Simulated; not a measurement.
`[F][GeH]1[BH][CH2]1` + `FC1=C[SiH2]1` → `[BH]1[CH2][GeH2]1` + `FC1=C(F)[SiH2]1`  (redistribution)

Program: an electronic-structure code. Geometries: PBE0-D4/def2-TZVP. ΔE: electronic, gas phase. CBS: MP2 limit from def2 TZ/QZ plus the TZ coupled-cluster correction, frozen cores. DFT in def2-TZVPP. For Ge outer-core shells are correlated without core-valence functions, which leaves a few kJ/mol of doubt a bond. Scalar relativity is left out up to krypton.

```tsv
level	ΔE (eV)
PBE0	1.58
CAM-B3LYP	1.69
```

(1) What does CCSD(T)/CBS give? (An estimate is asked.)

Largest T1 diagnostic among the species: 0.014.

## Answers

(1) Computed: +1.71 eV. The listed levels differ from it by -0.13, -0.02 eV.

Leaving LDA and LC-ωPBE aside and taking each functional with its dispersion term where it has one, the values, not all of them listed here, spread over 0.16 eV, from HSE06-D4 to B2PLYP. LDA lies −0.13 eV from PBE without D4. At CCSD(T), def2-SVP lies −0.12 eV from the extrapolated value and def2-TZVPP −0.03 eV.

CCSD(T)/CBS has its own doubt, a few kJ/mol and more with outer-core shells, so smaller differences from it don't rank the levels.

Wall-clock times of runs on species here (7 to 8 atoms): CCSD(T)/def2-SVP single point (4 runs), 1.2 to 4.7 s each; PBE0-D4/def2-TZVP vibrational analysis (4 runs), 51 s to 1.7 min each. They ran on 2 threads of Arm Neoverse V1 or Arm Neoverse V2. The hosts were shared with other jobs. The program was a development build.
